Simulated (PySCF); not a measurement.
C3H9Cl2GeN.
Geometry (PBE0-D3(BJ)/def2-SVP, Å), atoms numbered from 1 in this order:
```
atom  x, y, z in Å
C1    -1.192    1.240    0.650
N2    -0.887    0.026   -0.063
C3    -1.261   -1.182    0.630
Ge4    0.442   -0.002   -1.302
C5     2.250   -0.062   -0.464
Cl6    2.479    1.399    0.534
Cl7    2.400   -1.550    0.508
H8    -0.944    2.123    0.042
H9    -0.644    1.334    1.609
H10   -2.274    1.289    0.879
H11   -2.343   -1.171    0.862
H12   -0.717   -1.325    1.585
H13   -1.066   -2.067    0.005
H14    0.295   -1.281   -2.143
H15    0.371    1.301   -2.118
H16    3.069   -0.077   -1.195
```

Computed with PySCF at PBE0/pcSseg-1, non-relativistic, on one gas-phase PBE0-D3(BJ)/def2-SVP geometry that isn't relaxed in the solvent. The solvent is an IEF-PCM continuum (cavity from Bondi-type radii × 1.2). Only the electrostatic response of the medium enters. Spin–orbit coupling is left out although an atom past zinc is present.

| run | E − E(gas) (kcal/mol) | HOMO (eV) | HOMO–LUMO gap (eV) | dipole (D) |
| --- | --- | --- | --- | --- |
| gas | 0.00 | -6.31 | 6.07 | 1.51 |
| P | -2.26 | -6.21 | 6.02 | 1.85 |
| Q | -3.22 | -6.21 | 6.02 | 2.01 |

Problem. The runs were made in chloroform and dimethylsulfoxide. Which run belongs to which solvent?

Solution. P = chloroform, Q = dimethylsulfoxide. The dielectric constants are 4.711 (chloroform), 46.83 (dimethylsulfoxide), and the energy falls further as ε rises. In this model the ground state sees the solvent through ε alone.

Problem. How constant is the ratio of the lowering to (ε − 1)/(2ε + 1)?

Solution. 
```csv
solvent,(ε − 1)/(2ε + 1),E − E(gas) (kcal/mol),ratio (kcal/mol),polarisation term (kcal/mol)
chloroform,0.356,-2.26,-6.3,-2.47
dimethylsulfoxide,0.484,-3.22,-6.7,-3.67
```

The ratio changes by +4.8 % in size from chloroform to dimethylsulfoxide. The polarisation term is half the interaction of the solute with the induced surface charges.

The run took 29 s wall on an Arm Neoverse V2 with one thread, shared host, and the process peaked at 1.2 GiB of memory. This is the whole shielding run at PBE0/pcSseg-1 in dimethylsulfoxide, SCF included.
